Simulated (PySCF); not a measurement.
**15N chemical shifts**

[PySCF 2.14: shieldings: GIAO PBE0/pcSseg-1; coordinates at the GFN2-xTB level; relativity neglected; a single conformation; rapidly exchanging positions averaged; in vacuum]

Shieldings were converted by a linear fit to measured shifts: 15N (scatter 6.3 ppm rms vs CH3NO2, solution or neat liquid). Occasional misses reach two or three times the rms, and more in compound classes unlike the fitted ones.

Task: Give the 15N shifts of `C[SiH2][C@@H](CC#N)OC1CC1`, `C/N=C/[C@@]1([SiH3])C[C@@H]1C(C)=O`, `C=CCNC(=O)[C@H](C)O[SiH3]`, `C[C@@H]([SiH3])[C@](C)(C=O)CC#N`, `C[C@@](C=O)(CC#N)CC[SiH3]`.

Result: 
```csv
compound,environment,δ (ppm)
C[SiH2][C@@H](CC#N)OC1CC1,nitrile nitrogen,-115.7
C/N=C/[C@@]1([SiH3])C[C@@H]1C(C)=O,imine nitrogen,-63.4
C=CCNC(=O)[C@H](C)O[SiH3],amide-type nitrogen,-280.4
C[C@@H]([SiH3])[C@](C)(C=O)CC#N,nitrile nitrogen,-113.3
C[C@@](C=O)(CC#N)CC[SiH3],nitrile nitrogen,-114.5
```

Task: Order these by 15N shift, lowest first.
A. CC(=O)NC/C(C)=C1\C[SiH2]1
B. N#CC[C@H]1CC[SiH2]CCO1
C. C=CS[Si@@H](S)C#N
D. C=N[SiH2][C@H](C)CC(=O)OC
E. CN[SiH2]OC(=O)/C=C/O[SiH3]

Result: E (-377.3 ppm, nitrogen bonded to C, Si, H), A (-269.9 ppm, amide-type nitrogen), B (-116.9 ppm, nitrile nitrogen), C (-60.5 ppm, nitrile nitrogen), D (-16.8 ppm, imine nitrogen).

Run times: 10 timed runs behind this (PBE0/pcSseg-1 NMR shielding; inputs of 12 to 23 atoms) took 39 s to 3.2 min of wall time each (median 72 s), on one thread of various Arm Neoverse and Intel Xeon processors. The hosts were shared, so the times are rough.
